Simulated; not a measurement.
Input (PBE0/def2-TZVP):

Input:
```yaml
crystal:
  periodic: [false, false, false]
  atoms:
    - {symbol: O, position_ang: [1.45394501, -0.20785379, 0.05455583]}
    - {symbol: C, position_ang: [0.27194834, -0.12038035, 0.00643112]}
    - {symbol: C, position_ang: [-1.09230295, -0.60272092, -0.07611734]}
    - {symbol: C, position_ang: [-0.90878382, 0.71139686, -0.00718105]}
    - {symbol: H, position_ang: [-1.25672953, 1.73305677, 0.02475698]}
basis:
  gaussian:
    orbitals: def2-TZVP
hamiltonian:
  xc: {name: PBE0}
magnetization: {spin_polarized: true, initial_magnetization: 1}
```

Output:

```
Functional definition: PBE0
integrals: 0.03 GiB planned
735 factors; their error is unknown
mean field: 0.48 GiB planned
mean field evaluation 1: about -5162.3108 eV, gradient 3.0e1 eV
mean field evaluation 2: about -5161.0185 eV, gradient 3.7e1 eV
mean field evaluation 4: about -5165.8009 eV, gradient 1.3e0 eV
mean field evaluation 8: about -5165.8096 eV, gradient 1.2e-1 eV
mean field evaluation 16: about -5165.8206 eV, gradient 3.7e-4 eV
mean field -5165.82059094 eV, -189.8404051979 hartree, gradient 3.8e-5 eV, S^2 0.756229; 0 other end points of the search recorded, 0 dependent functions left out
reference -5165.82061194 eV, -189.8404059699 hartree; 14, 13 occupied and 116, 117 virtual orbitals, 735 factors
Total energy: -5165.82061194 eV, -189.8404059699 hartree
```

It need not be the lowest isomer of its formula.
